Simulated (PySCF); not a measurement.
Isomers of C2H9N3Si2, mass 131.034 u with the commonest isotopes. Computed with CAM-B3LYP/def2-SVPD in PySCF (dipole) on a GFN2-xTB geometry, gas phase. One conformer each, none proved a minimum here; rigid rotors.

Question: Order these by rotational constant B, smallest first.
A. `[CH3:1][NH:2][Si@H:3]([NH2:4])[SiH2:5][C:6]#[N:7]` with C1–N2–Si3–N4 178°, N2–Si3–N4–H 49° and -176°, N2–Si3–Si5–C6 -179°
B. `[N:1]#[C:2][CH2:3][Si@H:4]([NH2:5])[NH:6][SiH3:7]` with C2–C3–Si4–N5 -56°, C3–Si4–N5–H -178° and 45°, C3–Si4–N6–Si7 -74°
C. `[CH3:1][NH:2][Si@@H:3]([C:4]#[N:5])[SiH2:6][NH2:7]` with C1–N2–Si3–C4 -77°, N2–Si3–Si6–N7 -79°, Si3–Si6–N7–H -45° and 177°

Answer: B (855.7 MHz), A (908.8 MHz), C (1460 MHz).

Question: Order these by rotational constant A, smallest first.
A. `[CH3:1][NH:2][Si@@H:3]([C:4]#[N:5])[SiH2:6][NH2:7]` with C1–N2–Si3–C4 -77°, N2–Si3–Si6–N7 -79°, Si3–Si6–N7–H -45° and 177°
B. `[CH3:1][NH:2][Si@H:3]([NH2:4])[SiH2:5][C:6]#[N:7]` with C1–N2–Si3–N4 178°, N2–Si3–N4–H 49° and -176°, N2–Si3–Si5–C6 -179°
C. `[N:1]#[C:2][CH2:3][Si@H:4]([NH2:5])[NH:6][SiH3:7]` with C2–C3–Si4–N5 -56°, C3–Si4–N5–H -178° and 45°, C3–Si4–N6–Si7 -74°

Answer: A (1682 MHz), B (3198 MHz), C (3751 MHz).

Question: Order these by dipole moment, smallest first.
A. `[N:1]#[C:2][CH2:3][Si@H:4]([NH2:5])[NH:6][SiH3:7]` with C2–C3–Si4–N5 -56°, C3–Si4–N5–H -178° and 45°, C3–Si4–N6–Si7 -74°
B. `[CH3:1][NH:2][Si@@H:3]([C:4]#[N:5])[SiH2:6][NH2:7]` with C1–N2–Si3–C4 -77°, N2–Si3–Si6–N7 -79°, Si3–Si6–N7–H -45° and 177°
C. `[CH3:1][NH:2][Si@H:3]([NH2:4])[SiH2:5][C:6]#[N:7]` with C1–N2–Si3–N4 178°, N2–Si3–N4–H 49° and -176°, N2–Si3–Si5–C6 -179°

Answer: B (3.23 D), A (4.11 D), C (4.74 D).

```
               SMILES  point group  Ia (u·Å²)  Ib (u·Å²)  Ic (u·Å²)      κ  μa (D)  μb (D)  μc (D)
 N#CC[Si@H](N)N[SiH3]           C1     134.72     590.60     690.18  -0.92    3.88    1.16    0.67
CN[Si@@H](C#N)[SiH2]N           C1     300.53     346.26     482.77   0.30    1.87    2.60    0.40
 CN[Si@H](N)[SiH2]C#N           C1     158.05     556.11     656.61  -0.89    4.57    0.31    1.20
```

Timing: 3 timed runs behind this (TDDFT CAM-B3LYP/def2-SVPD; inputs of 16 atoms) needed 94 s to 1.9 min of wall time each, on one thread of Arm Neoverse N1. The hosts were shared with other jobs.
